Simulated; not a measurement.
`[SiH3][SiH2]CS` and `CC[SiH2]CS` differ in one atom or group.

PBE0-D4/def2-TZVP geometries, multiplicity 1. Each molecule was computed in one conformer, which needn't be the lowest.

| property | `[SiH3][SiH2]CS` |
| --- | --- |
| HOMO–LUMO gap (PBE0/def2-TZVPP) / eV | 6.41 |
| HOMO–LUMO gap (PBE/def2-TZVPP) / eV | 4.36 |
| HOMO energy (B3LYP/def2-TZVPP) / eV | -6.57 |
| HOMO energy (PBE0/def2-TZVPP) / eV | -6.80 |
| size of the dipole moment (B3LYP/def2-TZVPP) / D | 0.96 |
| size of the dipole moment (ωB97M-V/def2-TZVPP) / D | 0.96 |

Question: Give the same properties after the change, and the shifts. (Estimate.)

Answer: The calculation gave: 
```json
{"property": "HOMO–LUMO gap (PBE0/def2-TZVPP) / eV", "`CC[SiH2]CS`": "7.03", "shift": "0.62"}
{"property": "HOMO–LUMO gap (PBE/def2-TZVPP) / eV", "`CC[SiH2]CS`": "4.90", "shift": "0.54"}
{"property": "HOMO energy (B3LYP/def2-TZVPP) / eV", "`CC[SiH2]CS`": "-6.49", "shift": "0.08"}
{"property": "HOMO energy (PBE0/def2-TZVPP) / eV", "`CC[SiH2]CS`": "-6.72", "shift": "0.08"}
{"property": "size of the dipole moment (B3LYP/def2-TZVPP) / D", "`CC[SiH2]CS`": "1.46", "shift": "0.50"}
{"property": "size of the dipole moment (ωB97M-V/def2-TZVPP) / D", "`CC[SiH2]CS`": "1.45", "shift": "0.49"}
```

With PBE0 the HOMO rises by 0.08 eV and the LUMO rises by 0.70 eV, so the gap widens by about 0.62 eV. PBE moves the HOMO by 0.11 eV and ωB97M-V by 0.04 eV. Dipoles are sizes alone; their direction can turn.

B3LYP here is the variant with VWN-RPA as its local correlation; programs differ in this.

Positive LUMOs are unbound, so they and the gaps depend on the basis.

Wall times of runs on species here (12 to 15 atoms): PBE0-D4/def2-TZVPP single point (2 runs), 2 to 2.1 s each on 2 to 4 threads, plus one NVIDIA H100 GPU for one of the runs; PBE0-D4/def2-TZVP relaxation (2 runs), 13 to 14 s each on 2 to 4 threads, plus one NVIDIA H100 GPU for one of the runs. They ran on AMD EPYC 7R13 or Intel Xeon Platinum 8581C. The hosts and some GPUs were shared, and the program was a development build.
